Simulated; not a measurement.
Results of a calculation; reference values are marked as such.
All-electron atom: Bk in [Rn] 5f8 6d1 7s1 7p1 (not the ground configuration).

Code: a radial shooting solver on a logarithmic mesh with Libxc functionals. Model: scalar-relativistic Kohn-Sham, PBE, spin-polarised, spherical densities, finite nucleus; open shells are filled with parallel spins first (spin-orbit coupling, left out, can overturn this in heavy ions); Fermi nuclear charge, rms radius 5.82 fm (estimated from 0.836 A^(1/3) + 0.57 fm).

Energy parts (hartree):
total: -32048.0776
kinetic: 38540.9965
electron-nucleus: -81891.4156
Hartree: 11822.0995
exchange-correlation: -519.7580

Orbitals (lengths in bohr, moments of r in powers of bohr; r(90%) holds 90 % of the orbital's charge):
\begin{tabular}{lrrrrr}
orbital & occ. & eigenvalue (hartree) & <r^2> & <1/r> & r(90%) \\ \hline
1s up & 1 & -4853.261 & 0.0002247 & 135.3 & 0.0235 \\
1s down & 1 & -4853.261 & 0.0002247 & 135.3 & 0.0235 \\
2s up & 1 & -926.5590 & 0.003333 & 31.93 & 0.0828 \\
2s down & 1 & -926.5576 & 0.003332 & 31.93 & 0.0828 \\
2p up & 3 & -755.0713 & 0.003069 & 25.86 & 0.0819 \\
2p down & 3 & -755.0699 & 0.003069 & 25.86 & 0.0819 \\
3s up & 1 & -238.0625 & 0.02136 & 11.71 & 0.201 \\
3s down & 1 & -238.0346 & 0.02136 & 11.71 & 0.201 \\
3p up & 3 & -191.0331 & 0.02340 & 10.02 & 0.212 \\
3p down & 3 & -191.0036 & 0.02340 & 10.02 & 0.212 \\
3d up & 5 & -153.4098 & 0.01958 & 9.236 & 0.200 \\
3d down & 5 & -153.3864 & 0.01958 & 9.237 & 0.200 \\
4s up & 1 & -62.65140 & 0.09741 & 5.129 & 0.420 \\
4s down & 1 & -62.63322 & 0.09743 & 5.128 & 0.420 \\
4p up & 3 & -47.31444 & 0.1153 & 4.448 & 0.460 \\
4p down & 3 & -47.29935 & 0.1153 & 4.448 & 0.460 \\
4d up & 5 & -32.99850 & 0.1250 & 4.016 & 0.487 \\
4d down & 5 & -32.98160 & 0.1250 & 4.016 & 0.487 \\
4f up & 7 & -18.25217 & 0.1203 & 3.677 & 0.495 \\
4f down & 7 & -18.22522 & 0.1202 & 3.678 & 0.494 \\
5s up & 1 & -14.40652 & 0.4047 & 2.351 & 0.848 \\
5s down & 1 & -14.31911 & 0.4029 & 2.358 & 0.846 \\
5p up & 3 & -9.55257 & 0.5188 & 2.011 & 0.966 \\
5p down & 3 & -9.43987 & 0.5160 & 2.019 & 0.963 \\
5d up & 5 & -4.74197 & 0.7054 & 1.685 & 1.14 \\
5d down & 5 & -4.60788 & 0.7021 & 1.692 & 1.14 \\
5f up & 7 & -0.37851 & 1.688 & 1.136 & 1.87 \\
5f down & 1 & -0.24200 & 1.791 & 1.121 & 1.94 \\
6s up & 1 & -2.22474 & 1.929 & 1.009 & 1.87 \\
6s down & 1 & -2.09517 & 1.957 & 1.000 & 1.88 \\
6p up & 3 & -1.06303 & 3.044 & 0.7877 & 2.38 \\
6p down & 3 & -0.95926 & 3.119 & 0.7761 & 2.41 \\
6d up & 1 & -0.13306 & 10.39 & 0.4415 & 4.67 \\
6d down & 0 & -0.06016 & 10.72 & 0.4324 & 4.71 \\
7s up & 1 & -0.22254 & 14.82 & 0.3444 & 5.29 \\
7s down & 0 & -0.15324 & 14.73 & 0.3449 & 5.24 \\
7p up & 1 & -0.07627 & 32.50 & 0.2322 & 7.96 \\
\end{tabular}

The highest occupied level is 7p up at -2.075 eV. The configuration is held as typed, so some empty levels lie below it. The density falls to 0.001 e/bohr^3 at r = 5.34 bohr. The electron density at the nucleus is 1.055e+07 e/bohr^3 (large components only). Summed over all electrons, <r^2> = 108.9 bohr^2, which gives a Langevin (diamagnetic) susceptibility term of -86.2 x 10^-6 cm^3/mol. The spin density at the nucleus is 224.7 e/bohr^3 (1s 0.7, 2s -3.2, 3s -22.9, 4s 22.4, 5s -83.7, 6s 56.6, 7s 254.9). Spin moment in Bohr magnetons: 9.

Cost: the calculation behind this took 0.48 s on one thread (processor not recorded).
